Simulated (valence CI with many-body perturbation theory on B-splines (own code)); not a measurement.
# Run record, Bh²⁶⁺

Level of theory: valence CI with perturbative core correlation (CI+MBPT): three valence electrons over a frozen Dirac-Fock core [Xe] 4f14 5d10, radial functions for each j: 7 s, 7 p, 7 d, 7 f, 4 g, 2 h, with the one-electron correlation potential Σ1 (screened to all orders), the two-electron term Σ2, the three-electron term Σ3, Breit, model QED; selected single and double excitations, second order for the rest, scaled by the run's own slope (own B-spline code, finite nucleus).

Command, and the settings that its task file holds:

```sh
python run_cv.py task.json out
```

```
atom Bh  Z=107  mass_number=270  rms_radius_fm=5.9733
core [Xe] 4f14 5d10
valence 5f1 6s2
avg = 1
basis = M
beyond = 1
breit = 1
cap = 32000
capref = 2200
cscale = 1
de = 0.0
dress = 0
eps = 2e-08
extrap = 1
h = 0.27
hh = 1
l2 = 3
lcore = 6
maxit = 60
n2 = 5
natural = 1
nlev = 190
nno = [4, 4, 4, 5, 3, 2]
nroot = 40
nsp = [3, 3, 3, 2, 1, 0]
pt2 = 1
qed = 1
rpa = 1
s1 = 1
s2 = 1
s3 = 1
screen = 1
tol = 2e-05
whole = 1
```

**Question.** Roughly how long does this run take on one core of Intel(R) Xeon(R) Processor @ 2.30GHz, and how much memory?

**Answer.** 2 min on 1 thread of Intel(R) Xeon(R) Processor @ 2.30GHz (shared host), peak memory 0.75 GiB.

Log. The first blocks belong to the next ion, which gives the ionisation energy. Fields: 2J, parity (1 odd), roots, reference size, generating configurations, candidates as configurations/state functions, variational space P, stored matrix elements, Davidson steps; e2 is the range of second-order energies in hartree. The first line gives the box (bohr), its intervals, the orbitals and the steps of their self-consistent field. Window is the range of levels sought, series limit the energy at which the first omitted orbital would enter, core excitation an estimate of the first excitation out of the core, left out the lowest levels not solved, and shifts from estimates the range by which levels moved from their first estimate, all in cm⁻¹.

```
rmax 7.0 intervals 60 orbitals 61 references ['5f 6s2', '5f2 6s', '5f3', '6s2 6p', '5f 6s 6p'] scf 4 t 1.2
2J=8 par=0 roots 2 ref 27 generators 2 cand 614/614 P 455/455 nnz 0 it 0
2J=8 par=0 roots 2 ref 27 generators 7 cand 186/186 P 560/560 nnz 0 it 0
   second order: generators 10 cand 81/81 e2 -0.00000 -0.00000
2J=4 par=0 roots 2 ref 41 generators 3 cand 663/663 P 506/506 nnz 0 it 0
2J=4 par=0 roots 2 ref 41 generators 9 cand 198/198 P 616/616 nnz 0 it 0
   second order: generators 10 cand 88/88 e2 -0.00000 -0.00000
2J=4 par=1 roots 2 ref 46 generators 2 cand 630/630 P 526/526 nnz 0 it 0
2J=4 par=1 roots 2 ref 46 generators 8 cand 150/150 P 617/617 nnz 0 it 0
   second order: generators 11 cand 59/59 e2 -0.00000 -0.00000
reference levels 1464, estimated 668, window 1368779 1/cm; series limit 2703596, core excitation 1433376
2J=7 par=0 roots 17 ref 148 generators 21 cand 5438/16167 P 2421/7160 nnz 7.1e+06 it 5
2J=7 par=0 roots 17 ref 148 generators 41 cand 5903/18821 P 4476/12928 nnz 2e+07 it 7
   second order: generators 71 cand 5649/18959 e2 -0.00003 -0.00000
2J=9 par=1 roots 24 ref 102 generators 24 cand 5401/16584 P 2253/6400 nnz 6.6e+06 it 7
2J=9 par=1 roots 24 ref 102 generators 45 cand 5566/17584 P 4177/11557 nnz 1.7e+07 it 9
   second order: generators 79 cand 5724/18510 e2 -0.00002 -0.00000
2J=9 par=0 roots 14 ref 127 generators 19 cand 5088/14956 P 2194/6543 nnz 6.2e+06 it 4
2J=9 par=0 roots 14 ref 127 generators 37 cand 5608/17479 P 4060/11809 nnz 1.7e+07 it 7
   second order: generators 70 cand 5963/19296 e2 -0.00002 -0.00000
2J=3 par=0 roots 16 ref 114 generators 22 cand 5002/11985 P 2849/6400 nnz 5.2e+06 it 6
2J=3 par=0 roots 16 ref 114 generators 47 cand 5081/12887 P 4404/10164 nnz 1.2e+07 it 7
   second order: generators 74 cand 6519/15780 e2 -0.00001 -0.00000
2J=5 par=1 roots 29 ref 119 generators 24 cand 5765/16661 P 2390/6399 nnz 6.2e+06 it 5
2J=5 par=1 roots 29 ref 119 generators 58 cand 6075/18167 P 4748/12697 nnz 1.9e+07 it 8
   second order: generators 93 cand 6472/19297 e2 -0.00002 -0.00000
2J=5 par=0 roots 18 ref 146 generators 23 cand 5404/15218 P 2588/6962 nnz 6.5e+06 it 4
2J=5 par=0 roots 18 ref 146 generators 49 cand 5848/17627 P 4736/12840 nnz 1.9e+07 it 5
   second order: generators 87 cand 7889/23135 e2 -0.00003 -0.00000
2J=3 par=1 roots 24 ref 102 generators 25 cand 5280/12898 P 2861/6399 nnz 5.9e+06 it 5
...
2J=1 par=1 roots 13 ref 58 generators 44 cand 3492/5767 P 3825/5949 nnz 4.1e+06 it 5
   second order: generators 70 cand 5120/8226 e2 -0.00001 -0.00000
2J=17 par=1 roots 2 ref 8 generators 2 cand 825/1873 P 792/1694 nnz 0 it 4
2J=17 par=1 roots 2 ref 8 generators 2 cand 590/1332 P 1032/2278 nnz 0 it 4
   second order: generators 10 cand 2133/4712 e2 -0.00001 -0.00000
2J=15 par=0 roots 2 ref 32 generators 7 cand 2070/4832 P 1409/3351 nnz 2e+06 it 4
2J=15 par=0 roots 2 ref 32 generators 12 cand 1658/4011 P 1660/3904 nnz 2.6e+06 it 4
   second order: generators 24 cand 3002/7103 e2 -0.00001 -0.00001
left out: unestimated 1976742, estimated 1442564, shifts from estimates -10 to 14
operators 11.2
```

The Davidson iterations converged.

The last digits are not significant, and no measured levels were compared; by estimate large intervals hold to a few tenths of a per cent, small ones and those within an open d or f shell to about a per cent. Excitations out of the core, of the other parity, are not computed and may begin above about 142 eV (a cautious bound); beyond it only levels of the ground parity were kept, without lifetimes. The start configuration was taken from a lighter ion of the sequence.

| Property | Result |
| --- | --- |
| Valence energy | -75.52932 hartree |
| Ionisation energy | 651.23 eV |
| Reference configurations for the orbitals | 5f 6s2, 5f2 6s, 5f3, 6s2 6p, 5f 6s 6p |
| Radial orbitals | 61 |
| Box radius | 6.98 bohr |
| Largest variational space | 13612 |
| Lowest levels | (5f5/2^2 6s) J=7/2 0.0, (5f5/2^3) J=9/2 4199, (5f5/2^2 6s) J=9/2 8581, (5f5/2^2 6s) J=3/2 14543, (5f5/2 6s^2) J=5/2 19924, (5f5/2^2 6s) J=5/2 21096, (5f5/2^3) J=3/2 27668, (5f5/2^3) J=5/2 45154, (5f5/2^2 5f7/2) J=11/2 [a] 45949, (5f5/2 5f7/2 6s) J=11/2 [a] 49467, (5f5/2 5f7/2 6s) J=9/2 [a] 52705, (5f5/2 5f7/2 6s) J=7/2 [a] 54608, (5f5/2^2 6s) J=1/2 56388, (5f5/2^2 5f7/2) J=9/2 [a] 59752 cm⁻¹ |

Levels are named by their leading jj configuration (3d3/2^4 stands for four electrons in 3d with j = 3/2), which in mixed levels can hold well under half, so a name can repeat and another be missing. Letters in brackets count levels of one name in rising energy.
